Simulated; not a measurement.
Problem. Species: Fm III. Configuration: [Rn] 5f11 6d1 (not the ground configuration). All-electron calculation, Dirac Kohn-Sham, LDA (Slater exchange, Perdew-Wang correlation), spin-unpolarised, spherical densities, finite nucleus; open shells fill j = l - 1/2 first; Fermi nuclear charge, rms radius 5.89 fm (estimated from 0.836 A^(1/3) + 0.57 fm). Program: a radial shooting solver on a logarithmic mesh with Libxc functionals. Some entries of the table are withheld. Estimate them.

orbital,occ.,eigenvalue (eV),r(max) (bohr),<r> (bohr)
1s1/2,2,-142055.1,0.006928,0.01202
2s1/2,2,-27427.70,0.04257,0.04951
2p1/2,2,-26575.98,0.02952,0.03952
2p3/2,4,-20735.97,0.03956,0.05090
3s1/2,2,-7115.922,0.1208,0.1295
3p1/2,2,-6715.414,0.1111,0.1209
3p3/2,4,-5340.861,0.1308,0.1412
3d3/2,4,-4706.149,0.09982,0.1211
3d5/2,6,-4441.796,0.1049,0.1270
4s1/2,2,-1909.772,0.2677,0.2794
4p1/2,2,-1722.556,0.2627,0.2761
4p3/2,4,-1349.154,0.3000,0.3150
4d3/2,4,-1052.173,0.2865,0.3086
4d5/2,6,-985.8563,0.2968,0.3197
4f5/2,6,-594.1132,0.2473,0.3023
4f7/2,8,-575.6882,0.2518,0.3076
5s1/2,2,-453.5767,0.5440,0.5671
5p1/2,2,-375.8259,0.5545,0.5835
5p3/2,4,-278.4238,0.6290,0.6653
5d3/2,4,-164.2813,0.6654,0.7267
5d5/2,6,-149.8516,0.6888,0.7546
6s1/2,2,(1),1.138,1.245
6p1/2,2,-54.7234,(2),(3)
6p3/2,4,-39.2659,(4),(5)
5f5/2,6,-25.0650,0.8139,1.059
5f7/2,5,-22.9955,0.8310,1.095
6d3/2,1,-15.3094,1.971,2.438
6d5/2,0,-14.3746,2.083,2.569

Solution. 
(1) 6s1/2 eigenvalue (eV): -78.1929
(2) 6p1/2 r(max) (bohr): 1.229
(3) 6p1/2 <r> (bohr): 1.380
(4) 6p3/2 r(max) (bohr): 1.444
(5) 6p3/2 <r> (bohr): 1.646

Time and hardware: the calculation behind this took 0.28 s on one thread (processor not recorded).
